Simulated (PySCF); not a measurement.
A PySCF script (with the pyscf-properties extension) for the NMR shieldings of `CNBPBN(C)C`, C₃H₁₃B₂N₂P, on a GFN2-xTB geometry:

```python
import basis_set_exchange as bse
import numpy as np
from pyscf import gto, dft
from pyscf.prop import nmr

atoms = """
C     3.989885    0.329977   -0.388034
N     2.657808   -0.225811   -0.362229
B     2.002561   -0.812915    0.703396
P     0.291898   -1.565224    0.445078
B    -0.709921   -0.146445   -0.288976
N    -2.023438    0.154511    0.032669
C    -2.846025   -0.558351    0.982462
C    -2.751032    1.246403   -0.576131
H     4.617381   -0.193269   -1.115797
H     4.439094    0.228238    0.597437
H     3.965296    1.390824   -0.655851
H     2.195111   -0.151338   -1.257928
H     2.553724   -0.914037    1.733504
H    -0.151112   -1.611282    1.751888
H    -0.203226    0.483332   -1.145909
H    -2.312910   -1.427234    1.358808
H    -3.116940    0.089131    1.823640
H    -3.769729   -0.896092    0.502071
H    -2.105078    1.793025   -1.257688
H    -3.614426    0.868502   -1.134049
H    -3.117840    1.934996    0.192212
"""
names = dict.fromkeys(["C", "N", "B", "P", "H"], "pcSseg-1")
basis = {el: gto.basis.parse(bse.get_basis(n, elements=[el], fmt="nwchem")) for el, n in names.items()}
mol = gto.M(atom=atoms, basis=basis, charge=0, verbose=0)
mf = dft.RKS(mol, xc="PBE0")
mf.grids.level = 2
mf.grids.alignment = dft.numint.BLKSIZE   # the property module wants whole blocks of grid points
mf.conv_tol = 1e-9
mf.kernel()

calc = nmr.RKS(mf)   # GIAO
C = mf.mo_coeff
Co = C[:, mf.mo_occ > 0]
resp = mf.gen_response(singlet=True, hermi=2)
def vind(x):   # induced exchange potential for any number of trial vectors
    d = np.einsum("pi,xij,qj->xpq", C, 2 * x.reshape(-1, C.shape[1], Co.shape[1]), Co, optimize=True)
    return np.einsum("xpq,pi,qj->xij", resp(d - d.transpose(0, 2, 1)), C, Co, optimize=True).ravel()
mo1, _ = nmr.rhf.solve_mo1(calc, with_cphf=vind)
sigma = calc.kernel(mo1)
for i, s in enumerate(sigma):   # ppm
    print("%2d %-2s %9.2f" % (i, mol.atom_pure_symbol(i), np.trace(s) / 3))
```

Question: Give the expected output.

Answer: 
```
 0 C     146.56
 1 N     136.44
 2 B      58.96
 3 P     519.41
 4 B      58.30
 5 N     137.57
 6 C     143.74
 7 C     137.33
 8 H      28.48
 9 H      28.53
10 H      28.51
11 H      27.42
12 H      26.14
13 H      29.74
14 H      26.49
15 H      28.35
16 H      29.03
17 H      29.15
18 H      28.35
19 H      28.72
20 H      28.83
```

These numbers come from an equivalent density-fitted implementation of the same equations, which agrees with the script to about 0.01 ppm for H and up to a few tenths of a ppm for heavy atoms, so last digits may differ.

Size and cost of the density-fitted run: 208 basis functions, 66 s wall time on 1 thread of an Arm Neoverse N1, shared host; peak memory 0.94 GiB.
